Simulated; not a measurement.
Someone proposes this structure and relaxes it. ZrCl3 (intended: SMILES [Cl][Zr]([Cl])[Cl]), bond Zr1-Cl4 stretched by 0.5 A.

```xyz
4

Zr     0.2321     0.4910     0.4202
Cl     2.0500    -0.4956    -0.5053
Cl    -0.7661    -1.0663     1.7268
Cl    -1.5161     1.0710    -1.6418
```
Charge 0, spin multiplicity 2.

**Question.** What does the optimisation end at, by PBE0/def2-TZVP with def2 ECPs, unrestricted?

**Answer.** After 7 energy evaluations the energy has fallen by 27.7 kcal/mol and the intended bonds are there. The end point (D3h): minimum.

Final geometry:
```xyz
4

Zr     0.0001     0.0006     0.0003
Cl     2.2492    -0.2934    -0.5227
Cl    -0.8719    -0.9254     1.9498
Cl    -1.3775     1.2183    -1.4275
```

At the end point <S²> = 0.75. Spin–orbit coupling is left out, which matters for heavy atoms. The multiplicity was held at 2; other spin states were not compared, and one may lie lower. Bonds are judged by distance (1.2 times the sum of covalent radii, 1.32 for bridging hydrogen, 1.5 where pieces are held stiffly; atoms across a flat four-ring of two O, N, S or halogen bridges, and doubly bridged s-block atoms, are not joined).

The first relaxation and Hessian took very roughly 4 core-minutes.
